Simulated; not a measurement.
Lr45+, 58 electrons, occupied as [Kr] 4d10 4f12.

All-electron calculation, non-relativistic Kohn-Sham, TPSS, spin-polarised, spherical densities, point nucleus; open shells are filled with parallel spins first (spin-orbit coupling, left out, can overturn this in heavy ions); meta-GGA in the generalised Kohn-Sham scheme; relativity is left out, which matters for an element this heavy. Program: a radial shooting solver on a logarithmic mesh with Libxc functionals.

Energy parts (eV):
total: -882178.85
kinetic: 882076.95
electron-nucleus: -1984876.28
Hartree: 232923.95
exchange-correlation: -12303.48

Orbitals (lengths in bohr, moments of r in powers of bohr; <r^-3> diverges for s and p1/2; r(max) is where P^2 peaks):
orbital  occ.  eigenvalue (eV)      <r>       <r^4>  <r^-3>    r(max)
1s down     1        -128837.0  0.01467   2.076e-07       -  0.009743
1s up       1        -128837.0  0.01467   2.076e-07       -  0.009743
2s up       1        -24289.43  0.06110  0.00003183       -   0.05253
2s down     1        -24289.26  0.06110  0.00003183       -   0.05253
2p up       3        -23639.66  0.05146  0.00001960   40060   0.04061
2p down     3        -23639.56  0.05146  0.00001960   40060   0.04061
3s up       1        -7595.021   0.1503   0.0009722       -    0.1407
3s down     1        -7590.823   0.1502   0.0009713       -    0.1407
3p up       3        -7272.047   0.1421   0.0008325    9365    0.1315
3p down     3        -7268.275   0.1420   0.0008316    9374    0.1315
3d up       5        -6672.811   0.1225   0.0005166    1726    0.1020
3d down     5        -6670.123   0.1225   0.0005157    1728    0.1020
4s up       1        -3172.687   0.3071     0.01555       -    0.2984
4s down     1        -3168.973   0.3073     0.01558       -    0.2985
4p up       3        -3016.871   0.3038     0.01535    2722    0.2937
4p down     3        -3013.046   0.3040     0.01539    2716    0.2938
4d up       5        -2728.112   0.2940     0.01437   474.9    0.2788
4d down     5        -2723.924   0.2942     0.01441   473.7    0.2789
4f up       7        -2332.331   0.2699     0.01112   133.6    0.2285
4f down     5        -2327.150   0.2701     0.01117   133.4    0.2286

The highest occupied level is 4f down at -2327.1 eV. Summed over all electrons, <r^2> = 3.217 bohr^2, which gives a Langevin (diamagnetic) susceptibility term of -2.55 x 10^-6 cm^3/mol. Virial ratio -V/T = 2.00012. The electron density at the nucleus is 7.907e+05 e/bohr^3. The spin density at the nucleus is -4.526 e/bohr^3 (1s 0.010, 2s -1.235, 3s -8.446, 4s 5.145). The density falls to 0.001 e/bohr^3 at r = 0.90 bohr. For comparison, the ionisation energy in NIST's Atomic Spectra Database is 2190 eV (theoretical). In exact Kohn-Sham theory the highest level is minus the ionisation energy, but local and semilocal functionals leave it too shallow, through self-interaction and a potential that decays too fast; potentials with the right tail come closer. Spin moment in Bohr magnetons: 2.

The run behind this took 0.17 s of wall time on one thread (processor not recorded).
